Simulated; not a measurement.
Values are calculated unless marked as measured or tabulated.
Species: Ce IV. Configuration: [Xe] 4f1. Code: a radial shooting solver on a logarithmic mesh with Libxc functionals. Model: Dirac Kohn-Sham, PBE, spin-unpolarised, spherical densities, finite nucleus; open shells fill j = l - 1/2 first; Fermi nuclear charge, rms radius 4.8771 fm.

Unscreened Slater integrals over Kohn-Sham orbitals (hartree). Large and small components are both included. Empty in this configuration: 4f7/2.

integral,value
"F0(4f5/2,4f5/2)",0.87944
"F2(4f5/2,4f5/2)",0.41043
"F4(4f5/2,4f5/2)",0.25591
"F0(4f5/2,5p3/2)",0.60635
"F2(4f5/2,5p3/2)",0.22711
"G2(4f5/2,5p3/2)",0.13023
"G4(4f5/2,5p3/2)",0.099129
"F0(4f5/2,5p1/2)",0.62651
"G2(4f5/2,5p1/2)",0.14408
"F0(4f5/2,5s1/2)",0.67572
"G3(4f5/2,5s1/2)",0.14816
"F0(4f5/2,4f7/2)",0.87568
"F2(4f5/2,4f7/2)",0.40857
"F4(4f5/2,4f7/2)",0.25473
"G2(4f5/2,4f7/2)",0.40799
"G4(4f5/2,4f7/2)",0.25439
"G6(4f5/2,4f7/2)",0.18255
"F0(5p3/2,5p3/2)",0.51742
"F2(5p3/2,5p3/2)",0.28082
"F0(5p3/2,5p1/2)",0.52799
"G2(5p3/2,5p1/2)",0.28469
"F0(5p3/2,5s1/2)",0.55217
"G1(5p3/2,5s1/2)",0.36814
"F0(5p3/2,4f7/2)",0.60519
"F2(5p3/2,4f7/2)",0.22800
"G2(5p3/2,4f7/2)",0.13188
"G4(5p3/2,4f7/2)",0.10019
"F0(5p1/2,5p1/2)",0.53951
"F0(5p1/2,5s1/2)",0.56593
"G1(5p1/2,5s1/2)",0.38849
"F0(5p1/2,4f7/2)",0.62523
"G4(5p1/2,4f7/2)",0.10971
"F0(5s1/2,5s1/2)",0.59779
"F0(5s1/2,4f7/2)",0.67414
"G3(5s1/2,4f7/2)",0.14942
"F0(4f7/2,4f7/2)",0.87197
"F2(4f7/2,4f7/2)",0.40675
"F4(4f7/2,4f7/2)",0.25358
"F6(4f7/2,4f7/2)",0.18196

Cost: the calculation behind this took 0.19 s of wall time on one thread (processor not recorded).
